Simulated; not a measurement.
`CB[SiH](F)F` + CH₃OH → `CBOC` + `F[SiH2]F`  (cleavage of the B–Si bond)

Isolated molecules relaxed with PBE0-D4/def2-TZVP; ΔE leaves out vibrations. CCSD(T)/CBS is the MP2 limit (def2-TZVPP, def2-QZVPP) plus CCSD(T) − MP2 in def2-TZVPP, frozen cores. This one scheme is used for every species. Each species was taken in one conformer, which may not be the lowest.

```csv
species,MP2/CBS(def2) energy (Eh)
`CB[SiH](F)F`,-554.56791
CH₃OH,-115.58363
`CBOC`,-180.26001
`F[SiH2]F`,-489.96250
```

(1) Work out ΔE.

Largest T1 diagnostic among the species: 0.012.

## Answers

(1) ΔE = (-180.26001) + (-489.96250) − (-554.56791) − (-115.58363) = -0.07097 Eh = -44.5 kcal/mol. CCSD(T)/CBS gives -43.0 kcal/mol.

Wall-clock times of runs on species here: CCSD(T)/def2-TZVPP single point (4 runs), 1.7 s to 2.3 min each. They ran on 2 to 4 threads of Arm Neoverse V1 or Arm Neoverse V2 (where recorded). Some shared hosts; development build.
